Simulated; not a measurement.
Spin states of [iminoborane]+, started from a rough parent molecule geometry. Each multiplicity (2, 4) was relaxed separately, from its own PBE0/def2-TZVP geometry; that of the doublet:

```xyz
4

B      0.6126     0.0111     0.0095
N     -0.6914    -0.0130    -0.0110
H      1.7854     0.0326     0.0279
H     -1.7067    -0.0308    -0.0264
```

Charge 1. Energies are electronic, without zero-point terms. Only these multiplicities were tried. The multiplicity alone is fixed; the spatial state is the one that the search reached.

Problem. What spin state does frozen-core CCSD(T)/def2-TZVP (unrestricted) prefer here?

Solution. Doublet < quartet. The doublet lies lowest; the quartet follows 87.9 kcal/mol above it.

```csv
state,ΔE (kcal/mol),<S²> of the reference,point group,bonding,Hessian
doublet,0.0,0.76,C∞v,same bonds,minimum
quartet,87.9,3.77,Cs,same bonds,minimum
```

- doublet: Distances (Å): B1–N2 1.312, B1–H3 1.173, N2–H4 1.018; angles (°): N2–B1–H3 180.0, B1–N2–H4 179.9.
- quartet: Distances (Å): B1–N2 1.586, B1–H3 1.194, N2–H4 1.040; angles (°): N2–B1–H3 110.9, B1–N2–H4 145.8.

doublet: This linear structure has bending modes that are not degenerate, as happens for one component of a Π or Δ state; one real determinant describes such a state only in part.
